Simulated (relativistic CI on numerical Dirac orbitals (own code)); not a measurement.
# One change at a time: Mc LVI

Base calculation: Dirac-Coulomb-Breit CI, KLI orbitals optimised for each configuration, model QED (radiative potential, 1s self-energy scaled to tabulated hydrogen-like ionisation energies up to Z = 110 and extrapolated), unscaled Slater integrals.

Configuration list (outside the closed core [Kr]): 4d10.4f14, 4d10.4f13.5s, 4d10.4f12.5s2, 4d10.4f13.5p, 4d10.4f12.5s.5p, 4d9.4f14.5s, 4d9.4f13.5s2, 4d10.4f13.5d, 4d10.4f12.5s.5d, 4d10.4f12.5p2, 4d9.4f13.5s.5p, 4d9.4f14.5p, 4d10.4f13.5f, 4d10.4f12.5p.5d, 4d8.4f14.5s2, 4d10.4f13.6s. Levels of other configurations are missing.

Variants: (1) non-relativistic limit; (2) only the first 3 configurations. Shifts of the energy above 4d10.4f14 1S_0, in eV, for the lowest level and the first level of each name with at least 55 % of one term (blank where a level changes its place among those of its configuration and J or its character, or is not in the variant):

```tsv
Level	Base	Δ(1)	Δ(2)
4d10.4f14 1S_0	0.00	0.00	0.00
4d10.4f13.5s 3F°_4	432.37	+517.86	+0.12
4d10.4f13.5s 3F°_2	476.35	+473.88	+0.22
4d10.4f13.5p 3D_3	553.01	+485.63	
4d10.4f13.5p 3G_3	597.16	+443.79	
4d10.4f12.5s2 3H_6	877.17	+1040.56	+1.56
4d10.4f12.5s2 3F_4	879.37		+1.71
4d10.4f13.5p 3G_5	894.20	+146.76	
4d10.4f13.5p 3F_4	898.95		
4d10.4f12.5s2 3H_5	920.14	+997.60	+1.55
4d10.4f12.5s2 3F_3	923.83	+997.17	+1.72
4d10.4f12.5s2 3P_2	931.43		+1.96
4d10.4f12.5s2 1I_6	932.81		+1.64
4d10.4f13.5p 3D_1	935.55	+103.09	
4d10.4f12.5s2 3P_1	936.60		+2.12
4d10.4f12.5s2 3H_4	965.68		+1.60
4d9.4f14.5s 3D_3	989.29	+464.16	
4d9.4f14.5s 1D_2	992.06		
4d10.4f12.5s.5p 3P°_0	1011.14
```

At this charge energies of transitions that change n are usually good to better than 1 %, and those within a shell (Δn = 0) to a few per cent.

Ionisation energy from the two ground configurations alone: base 3359.93 eV.

LS names give the leading component of a level, which can be under half, so a name can repeat, a term be missing and a line seem to break the LS rules.

Timing: 3 timed runs behind this took 0.12 to 1.1 s of wall time each, on one thread (processor not recorded).
